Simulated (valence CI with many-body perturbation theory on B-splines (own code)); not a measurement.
# E1 line list for Fr24+

Computed by configuration interaction combined with many-body perturbation theory (CI+MBPT): three valence electrons over a frozen Dirac-Fock core [Kr] 4d10 4f14, a basis of 11 s, 11 p, 9 d, 7 f, 5 g, 2 h, 1 i functions for each j, with the one-electron correlation potential Σ1 (screened to all orders), the two-electron term Σ2, the three-electron term Σ3, Breit, model QED; selected single and double excitations, second order for the rest (own B-spline code, finite nucleus).

No measured levels were compared; by estimate levels hold to about 250 cm⁻¹ or 0.2 % of their energy and the worst to 1 %, as in measured heavy ions of charge 2 to 7. The list stops below the first excitations out of the core.

Lines 1 to 7 of 7 in falling wavelength, among levels below 874940 cm⁻¹, chosen from the strongest by gf and those to the six lowest levels. Wavelengths and rates use the calculated energies, so an error of 2000 cm⁻¹ moves a line at 143.1 nm by 2.9 % and its rate by three times that or more. Electric multipoles are in the length gauge, E1 and E2 with the static RPA response of the core. Weak lines are less certain than strong ones. Lines between different terms over intervals too small for the method are left out, as are lines whose strength nearly cancels.

Levels are named by their leading jj configuration (3d3/2^4 stands for four electrons in 3d with j = 3/2), which in mixed levels can hold well under half, so a name can repeat and another be missing. Letters in brackets count levels of one name in rising energy.

| λ vac (nm) | Upper | Lower | A (s⁻¹) | S (a.u.) |
| --- | --- | --- | --- | --- |
| 143.1 | (5s 5p1/2^2) J=1/2 | (5s^2 5p3/2) J=3/2 | 7.01e+05 | 2.03e-03 |
| 25.13 | (5s 5p1/2 5p3/2) J=3/2 [a] | (5s^2 5p3/2) J=3/2 | 1.27e+09 | 3.98e-02 |
| 23.02 | (5s 5p1/2 5p3/2) J=5/2 | (5s^2 5p3/2) J=3/2 | 7.55e+09 | 2.73e-01 |
| 22.04 | (5s 5p1/2^2) J=1/2 | (5s^2 5p1/2) J=1/2 | 1.59e+10 | 1.68e-01 |
| 20.69 | (5s 5p1/2 5p3/2) J=3/2 [b] | (5s^2 5p3/2) J=3/2 | 1.01e+10 | 1.77e-01 |
| 12.79 | (5s 5p1/2 5p3/2) J=3/2 [a] | (5s^2 5p1/2) J=1/2 | 1.28e+09 | 5.30e-03 |
| 11.53 | (5s 5p1/2 5p3/2) J=3/2 [b] | (5s^2 5p1/2) J=1/2 | 1.59e+11 | 4.83e-01 |

Cost: the run behind this took 1.7 min of wall time on one thread of Arm Neoverse V1. The host was shared, so the time is rough.
